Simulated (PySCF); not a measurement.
**SiGeH6O3**

SiGeH6O3 is a small molecule, neutral, singlet. The structure, one conformer, was relaxed in the gas phase by PBE0-D3(BJ)/def2-SVP. No frequency run checks that it is a minimum.

SMILES: O[Si](O)(O)[GeH3]

Coordinates in Å:
```
O1      1.674   -0.959    0.124
Si2     0.284   -0.150    0.507
O3     -0.524   -1.028    1.653
O4      0.539    1.330    1.224
Ge5    -0.874    0.081   -1.545
H6      2.158   -1.340    0.865
H7     -1.049   -0.515    2.276
H8      0.930    2.016    0.676
H9     -2.258    0.721   -1.313
H10    -1.079   -1.275   -2.241
H11    -0.098    1.006   -2.505
```

Shieldings: GIAO PBE0/pcSseg-2. Shifts are against computed references at the same level: H TMS (σ 31.24 ppm), Si TMS (σ 341.3 ppm). Core levels by delta-SCF with SCAN, pcX-2 on the ionised atom and pcseg-1 elsewhere, spin-free X2C (2p3/2 is the spin-free 2p value less a third of a first-order spin-orbit splitting); from the vacuum level, for chosen atoms.

Q: Give the shieldings and core levels atom by atom.

A: 
| atoms | bonded to | σ (ppm) | δ (ppm) | core level (eV) |
| --- | --- | --- | --- | --- |
| O1 | 1 Si + 1 H | 250.5 | - | 1s 538.67 |
| Si2 | 1 Ge + 3 O | 367.9 | -26.6 | 2p3/2 107.99 |
| O3 | 1 Si + 1 H | 260.4 | - | 1s 538.69 |
| O4 | 1 Si + 1 H | 235.8 | - | 1s 538.70 |
| Ge5 | 1 Si + 3 H | 1707.7 | - | - |
| H6 | 1 O | 29.15 | 2.09 | - |
| H7 | 1 O | 29.33 | 1.92 | - |
| H8 | 1 O | 29.26 | 1.99 | - |
| H9 H10 H11 | 1 Ge | 27.88 | 3.36 | - |

Values are those of this one static structure, with the three H of a rotating XH3 group averaged; atoms that internal rotation interchanges would show their mean in an NMR spectrum.

Q: By CAM-B3LYP/def2-SVPD (TDDFT singlets, Tamm-Dancoff triplets, ionisation by delta-SCF), where does absorption start, and what does vertical ionisation take?

A: The lowest singlet lies at 7.01 eV (f 0.158), the lowest triplet at 6.53 eV; vertical ionisation takes 10.28 eV.

Shieldings and excitations lack spin-orbit coupling, which matters at and next to atoms heavier than Zn.

The 3 runs behind this took 2.2 min in all, one thread each of Arm Neoverse V1 on a shared host, launched as `OMP_NUM_THREADS=1 python cluster_run.py task.json out`.
